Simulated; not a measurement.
Input (B3LYP/def2-TZVPD):

Input:
```yaml
crystal:
  periodic: [false, false, false]
  atoms:
    - {symbol: F, position_ang: [-1.49152392, 1.04101960, -0.92024807]}
    - {symbol: C, position_ang: [-0.98825372, -0.01258050, -0.25927649]}
    - {symbol: F, position_ang: [-1.48961342, -1.12234965, -0.82256007]}
    - {symbol: F, position_ang: [-1.40504679, 0.04416596, 1.00556499]}
    - {symbol: C, position_ang: [0.54367755, -0.01654743, -0.37708732]}
    - {symbol: Cl, position_ang: [1.21719150, -1.45348295, 0.41590117]}
    - {symbol: Cl, position_ang: [1.21459454, 1.48719484, 0.28311342]}
    - {symbol: H, position_ang: [0.80275161, -0.06385786, -1.42987677]}
basis:
  gaussian:
    orbitals: def2-TZVPD
hamiltonian:
  xc: {name: B3LYP}
magnetization: {spin_polarized: true, initial_magnetization: 2}
```

Output:

```
Functional definition: B3LYP
integrals: 0.35 GiB planned
1582 factors; their error is unknown
mean field: 3.52 GiB planned
mean field evaluation 1: about -35281.4927 eV, gradient 3.7e1 eV
mean field evaluation 2: about -35276.9233 eV, gradient 5.0e1 eV
mean field evaluation 4: about -35285.9932 eV, gradient 1.8e0 eV
mean field evaluation 8: about -35286.0026 eV, gradient 7.3e-2 eV
mean field evaluation 16: about -35286.0549 eV, gradient 1.1e-3 eV
mean field evaluation 32: about -35285.5584 eV, gradient 6.9e0 eV
mean field evaluation 64: about -35285.9005 eV, gradient 8.5e-1 eV
mean field -35286.05493153 eV, -1296.7386009867 hartree, gradient 7.2e-6 eV, S^2 2.006552; 8 other end points of the search recorded, 0 dependent functions left out
reference -35286.05524482 eV, -1296.7386125000 hartree; 38, 36 occupied and 257, 259 virtual orbitals, 1582 factors
Total energy: -35286.05524482 eV, -1296.7386125000 hartree
```

This state (charge 0, triplet) is run at the relaxed geometry of the species with charge 0 and multiplicity 1, and is a spin state other than that species' own.
